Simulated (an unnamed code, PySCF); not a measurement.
Si(H)(F)(Cl)(OMe) (CH4ClFOSi), SMILES CO[SiH](F)Cl. Atoms are numbered in the order given.

```xyz
9

Si     0.1075     0.1751     0.4505
F      0.0243     1.7626     0.1425
Cl     1.8916    -0.5400    -0.2518
O     -1.0820    -0.6027    -0.3620
C     -2.4714    -0.3469    -0.2617
H      0.0178     0.0099     1.9138
H     -2.7151     0.6792    -0.5862
H     -2.8382    -0.4863     0.7713
H     -3.0005    -1.0563    -0.9145
```

Coordinates come from a B3LYP-D3(BJ)/def2-SVP optimisation. The structure was generated by enumeration, and PubChem lists no compound with its InChIKey, so it may never have been made. The values are those of a single conformer.

Two levels are set side by side: PBE-D3(BJ)/def2-SVP (unnamed code) and B3LYP-D3(BJ)/def2-SVP (unnamed code). Each level has its own optimised geometry; the coordinates shown are those of the second. Frequencies come from the Hessian of PySCF at each geometry. Differences are taken from unrounded values.

| quantity | B3LYP-D3(BJ) |
|---|---|
| mean bond length (Å) | 1.438 |
| bond Si1–F2 (Å) | 1.619 |
| bond Si1–Cl3 (Å) | 2.046 |
| bond Si1–O4 (Å) | 1.637 |
| bond O4–C5 (Å) | 1.416 |
| bond Si1–H6 (Å) | 1.475 |
| bond C5–H7 (Å) | 1.103 |
| bond C5–H8 (Å) | 1.105 |
| bond C5–H9 (Å) | 1.100 |
| highest harmonic wavenumber (cm⁻¹) | 3126 |
| mean harmonic wavenumber (cm⁻¹) | 1171 |
| zero-point energy (kcal/mol) | 35.15 |

What does PBE-D3(BJ) give, and how far is it from B3LYP-D3(BJ)? (The exact figures need the calculation; the answer reports its results.)


```tsv
quantity	PBE-D3(BJ)	PBE-D3(BJ) minus B3LYP-D3(BJ)
mean bond length (Å)	1.447	0.010
bond Si1–F2 (Å)	1.631	0.011
bond Si1–Cl3 (Å)	2.051	0.004
bond Si1–O4 (Å)	1.652	0.015
bond O4–C5 (Å)	1.421	0.005
bond Si1–H6 (Å)	1.491	0.015
bond C5–H7 (Å)	1.112	0.009
bond C5–H8 (Å)	1.114	0.009
bond C5–H9 (Å)	1.108	0.008
highest harmonic wavenumber (cm⁻¹)	3060	-66
mean harmonic wavenumber (cm⁻¹)	1137	-34
zero-point energy (kcal/mol)	34.13	-1.03
```

Exact exchange shortens and stiffens bonds; PBE has none. Differences between two approximate levels are no errors against the true value.
